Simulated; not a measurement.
Species: the berkelium ion Bk33+. Configuration: [Kr] 4d10 4f14 5s2 5p2. All-electron calculation, scalar-relativistic Kohn-Sham, PBE, spin-unpolarised, spherical densities, point nucleus. Program: a radial shooting solver on a logarithmic mesh with Libxc functionals.

X-ray form factor f0, the Fourier transform of the density (f0(0) = 64):

sin(theta)/lambda (1/angstrom)  f0 (electrons)
0.05                                    63.898
0.1                                     63.594
0.15                                    63.093
0.2                                     62.404
0.25                                    61.538
0.3                                     60.508
0.4                                     58.025
0.5                                     55.097
0.6                                     51.877
0.8                                     45.112
1                                       38.627
1.25                                    31.633
1.5                                     26.109
2                                       18.904

Run time: the run behind this took 0.14 s on one thread (processor not recorded).
